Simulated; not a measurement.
All-electron atom: the berkelium ion Bk4+ in [Hg] 5f7 6p5.75 6d0.25 (fractional occupations, a model configuration). All-electron calculation, scalar-relativistic Kohn-Sham, revPBE, spin-unpolarised, spherical densities, point nucleus. Program: a radial shooting solver on a logarithmic mesh with Libxc functionals.

Local quantities along the radius. ELF = 1/(1 + alpha^2) is the electron localisation function; alpha = (tau - tau_W)/tau_unif compares the Pauli kinetic energy density with that of the uniform gas. tau is taken from the large components.

```
   r/bohr * ELF (the largest magnitude, 1, reaches the edge; | marks zero)
0.0005185 |                                                      *
0.0007027 |                                                      *
0.0009447 |                                                      *
  0.00128 |                                                      *
 0.001735 |                                                      *
 0.002352 |                                                      *
 0.003162 |                                                      *
 0.004285 |                                                      *
 0.005807 |                                                     *
 0.007871 |                                                  *
  0.01058 |                                       *
  0.01434 |                      *
  0.01944 |                  *
  0.02634 |                              *
  0.03541 |                                        *
    0.048 |                                   *
  0.06505 |                   *
  0.08816 |                           *
   0.1185 |                                      *
   0.1606 |                      *
   0.2177 |                       *
    0.295 |                                      *
   0.3967 |                        *
   0.5376 |                     *
   0.7286 |                                  *
   0.9875 |                       *
    1.328 |                          *
    1.799 |                             *
    2.438 |           *
    3.305 |*
    4.443 *
    6.022 *
```

On this mesh the ELF has minima near r = 0.017, 0.065, 0.19, 0.46, 1.1 bohr, which separate the shells, and maxima near 0.035 (0.74), 0.12 (0.70), 0.30 (0.72), 0.73 (0.63), 1.5 (0.56).

Timing: the calculation behind this took 0.27 s (wall time) on one thread (processor not recorded).
